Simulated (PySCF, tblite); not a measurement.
Isomers of C2H11NOSi4, one GFN2-xTB conformer each. Single-point energies are computed at PBE0/pcSseg-1 (PySCF, gas phase, no added dispersion term), electronic only.

```
                         SMILES  GFN2-xTB relative energy (kJ/mol)
N#CC[Si@H]([SiH3])[SiH2]O[SiH3]                                0.0
O=CN[Si@H]1C[SiH2][SiH2][SiH2]1                              176.2
```

Conformers: `[N:1]#[C:2][CH2:3][Si@H:4]([SiH3:5])[SiH2:6][O:7][SiH3:8]` with C2–C3–Si4–Si5 65°, C3–Si4–Si6–O7 171°, Si4–Si6–O7–Si8 167°; `[O:1]=[CH:2][NH:3][Si@H:4]1[CH2:5][SiH2:6][SiH2:7][SiH2:8]1` with O1–C2–N3–Si4 -2°, C2–N3–Si4–C5 -75°, N3–Si4–C5–Si6 77°, Si4–C5–Si6–Si7 34°, C5–Si6–Si7–Si8 -17°, Si6–Si7–Si8–Si4 -1°.

**Question.** What does PBE0/pcSseg-1 give for the same structures?

**Answer.** 
| SMILES | PBE0/pcSseg-1 E (Eh) | PBE0/pcSseg-1 (kJ/mol) | GFN2-xTB (kJ/mol) | point group |
| --- | --- | --- | --- | --- |
| O=CN[Si@H]1C[SiH2][SiH2][SiH2]1 | -1370.04290 | 0.0 | 176.2 | C1 |
| N#CC[Si@H]([SiH3])[SiH2]O[SiH3] | -1370.02175 | 55.5 | 0.0 | C1 |

GFN2-xTB puts N#CC[Si@H]([SiH3])[SiH2]O[SiH3] lowest instead. As drawn, the lower has a C=O bond, an N–H bond and a C(=O)–N unit, which the higher lacks; the higher has a C≡N group and an Si–O bond, which the lower lacks.

**Question.** Which frontier levels, dipoles and rotational constants go with these structures?

**Answer.** 
```tsv
SMILES	HOMO (eV, PBE0/pcSseg-1)	LUMO (eV)	dipole (D)	A, B, C (MHz)
O=CN[Si@H]1C[SiH2][SiH2][SiH2]1	-7.48	-0.48	3.76	1261, 960.3, 840.6
N#CC[Si@H]([SiH3])[SiH2]O[SiH3]	-8.17	-1.23	3.80	1413, 516.2, 435.3
```

**Question.** What happens when harmonic zero-point energies from GFN2-xTB frequencies are added?

**Answer.** 
| SMILES | ZPE (kJ/mol) | electronic (kJ/mol) | with ZPE (kJ/mol) |
| --- | --- | --- | --- |
| O=CN[Si@H]1C[SiH2][SiH2][SiH2]1 | 313.8 | 0.0 | 0.0 |
| N#CC[Si@H]([SiH3])[SiH2]O[SiH3] | 294.0 | 55.5 | 35.7 |

The zero-point energies span 19.8 kJ/mol. The order is unchanged.

Wall times with 19 atoms in the input: PBE0/pcSseg-1 NMR shielding in PySCF (2 runs), 48 to 70 s each. They ran on one thread of Arm Neoverse V1. The times give a sense of scale. The hosts were shared with other jobs.
